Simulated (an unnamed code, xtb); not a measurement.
# Relative energy of two structures of C2H8CaSi

We compare a, a singlet given by its coordinates, with b, a singlet given by its coordinates. Both are isolated molecules in the gas phase, relaxed with B3LYP/6-31G*.

a (Å):

```yaml
atoms:
  - { symbol: C, position_ang: [-0.6564, -1.6662, 0.9283] }
  - { symbol: C, position_ang: [-0.3454, 0.4757, -1.3090] }
  - { symbol: Ca, position_ang: [0.9084, 0.7368, 0.7353] }
  - { symbol: Si, position_ang: [-1.1620, -1.1217, -0.8760] }
  - { symbol: H, position_ang: [0.4195, -1.8926, 1.0507] }
  - { symbol: H, position_ang: [-1.1647, -2.6051, 1.1778] }
  - { symbol: H, position_ang: [-0.9692, -0.9603, 1.7203] }
  - { symbol: H, position_ang: [-0.7413, -2.2962, -1.7003] }
  - { symbol: H, position_ang: [-2.6559, -1.1095, -0.8014] }
  - { symbol: H, position_ang: [0.2461, 0.3875, -2.2299] }
  - { symbol: H, position_ang: [-1.0831, 1.2738, -1.4712] }
  - { symbol: H, position_ang: [2.1200, 2.1001, 1.6414] }
```

Close contacts (Å): C1–Ca3 2.87, C1–Si4 1.95, C2–Ca3 2.41, C2–Si4 1.85, Ca3–Si4 3.22, C1–H5 1.11, C1–H6 1.10, C1–H7 1.11, C2–H10 1.10, C2–H11 1.10, Ca3–H12 2.04, Si4–H8 1.50, Si4–H9 1.50.

b (Å):

```xyz
12

C    -1.6980   -1.7610    0.9907
C    -0.4837    0.7234   -0.7987
Ca    1.9227    0.4858   -0.8806
Si   -0.6810   -1.0670   -0.4467
H    -1.4458   -1.2558    1.9306
H    -1.5239   -2.8351    1.1238
H    -2.7679   -1.6069    0.8077
H     0.7752   -1.5314   -0.1109
H    -0.9469   -1.8538   -1.6908
H    -1.1116    1.0592   -1.6314
H    -0.7047    1.3580    0.0747
H     3.5814    1.6071   -0.5023
```

Close contacts (Å): C1–Si4 1.89, C2–Ca3 2.42, C2–Si4 1.84, Ca3–Si4 3.06, C1–H5 1.10, C1–H6 1.10, C1–H7 1.10, C2–H10 1.10, C2–H11 1.10, Ca3–H8 2.45, Ca3–H12 2.04, Si4–H8 1.56, Si4–H9 1.50.

Task: Estimate which is lower in electronic energy at CCSD(T)/def2-SVP + ΔMP2/def2-TZVPP, and by roughly how much.

Result: The CCSD(T)/def2-SVP + ΔMP2/def2-TZVPP calculation puts structure b lower, by 2.1 kcal/mol.

How the difference moves with the method:

```json
{"level": "B3LYP/6-31G*", "geometry": "B3LYP/6-31G*", "E(b) − E(a) (kcal/mol)": "−2.6", "departure from the last row (kcal/mol)": "−0.4", "job, with rough time for the two": "optimisation, 1.7 min"}
{"level": "HF/def2-SVP", "geometry": "B3LYP/6-31G*", "E(b) − E(a) (kcal/mol)": "−2.5", "departure from the last row (kcal/mol)": "−0.3", "job, with rough time for the two": "part of the CCSD(T) run"}
{"level": "MP2/def2-SVP", "geometry": "B3LYP/6-31G*", "E(b) − E(a) (kcal/mol)": "−1.1", "departure from the last row (kcal/mol)": "+1.1", "job, with rough time for the two": "part of the CCSD(T) run"}
{"level": "CCSD(T)/def2-SVP", "geometry": "B3LYP/6-31G*", "E(b) − E(a) (kcal/mol)": "−1.1", "departure from the last row (kcal/mol)": "+1.1", "job, with rough time for the two": "single point"}
{"level": "CCSD(T)/def2-SVP + ΔMP2/def2-TZVPP", "geometry": "B3LYP/6-31G*", "E(b) − E(a) (kcal/mol)": "−2.1", "departure from the last row (kcal/mol)": "", "job, with rough time for the two": "single point, 35 s"}
```

The levels shown agree on the order. The largest departure from CCSD(T)/def2-SVP + ΔMP2/def2-TZVPP is that of CCSD(T)/def2-SVP, 1.1 kcal/mol. A small imaginary or near-zero mode remains, so no thermal terms are given. Levels run at GFN2-xTB geometries aren't shown. The last row adds to CCSD(T) the change of the MP2 difference between the two basis sets, here −1.1 kcal/mol.

The correlated steps freeze 12 core orbitals; the last core shell of Ca is correlated, in a basis made for valence electrons. Programs: unnamed code; the last row on 2 threads of Arm Neoverse V2 on a shared host.

Run times: on 2 threads of Arm Neoverse V2. The machines were shared, so the times are rough. The unnamed code was a development build.
